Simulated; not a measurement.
The gradient vanishes at this geometry of Ge2H2O2.

```xyz
6

O     -1.4017    -0.4975    -0.4894
Ge     2.1770    -0.7378    -0.7013
O      1.2725    -0.5461     0.8164
Ge     0.1103     0.4406    -0.3617
H     -1.9729    -0.3652     0.2787
H     -0.1853     1.7059     0.4573
```
Charge 0, spin multiplicity 1.

Q: Is this stationary point a minimum or a saddle point for frozen-core MP2/def2-TZVP, restricted? Give the evidence from the Hessian.

A: Minimum. Vibrational wavenumbers (cm⁻¹): 122, 185, 264, 278, 395, 606, 694, 733, 766, 922, 2166, 3820. Another start of this set ends 136.6 kJ/mol lower at this level (bonds 2 Ge–H, 4 Ge–O; C2v).
